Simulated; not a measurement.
Reaction (redistribution): `N#[C][Ge]([F])([F])[F]` + `[OH][SnH3]` → `[OH][Ge]([F])([F])[F]` + `N#[C][SnH3]`

Calculated with an electronic-structure code (gas phase, PBE0-D4/def2-TZVP geometries, no zero-point term in ΔE). CBS: MP2 limit from def2 TZ/QZ plus the TZ coupled-cluster correction, frozen cores. DFT in def2-TZVPP. Elements past krypton have def2 core potentials. For Ge, Sn outer-core shells are correlated without core-valence functions, which leaves a few kJ/mol of doubt a bond. Scalar relativity is left out up to krypton. Each species was taken in one conformer, which may not be the lowest.

CCSD(T)/CBS gives -14.4 kcal/mol.

(1) Another level gave -14.5 kcal/mol. Which?
A. PBE-D4/def2-TZVPP
B. r2SCAN0-D4/def2-TZVPP
C. LDA (SPW92)/def2-TZVPP
D. HF/def2-TZVPP

Largest T1 diagnostic among the species: 0.014.

Answers

(1) C. LDA (SPW92) -14.5, HF/def2-TZVPP -17.4, r2SCAN0-D4 -15.7, PBE-D4 -12.7 kcal/mol.

From PBE to PBE0 (25 % exact exchange), in def2-TZVPP and without D4, ΔE moves by −1.8 kcal/mol. In def2-TZVPP, CCSD(T) changes the Hartree–Fock value by +1.9 kcal/mol (the triples alone add +0.4 kcal/mol) and MP2 changes it by +1.9 kcal/mol.

CCSD(T)/CBS has its own doubt, a few kJ/mol and more with outer-core shells, so smaller differences from it don't rank the levels.

Wall times of runs on species here (6 atoms): PBE-D4/def2-TZVPP single point (4 runs), 0.8 to 2.1 s each; PBE0-D4/def2-TZVP vibrational analysis (4 runs), 21 to 59 s each. They ran on 2 to 4 threads of Arm Neoverse V1 or Arm Neoverse V2 (where recorded). Some hosts were shared with other jobs. The program was a development build.
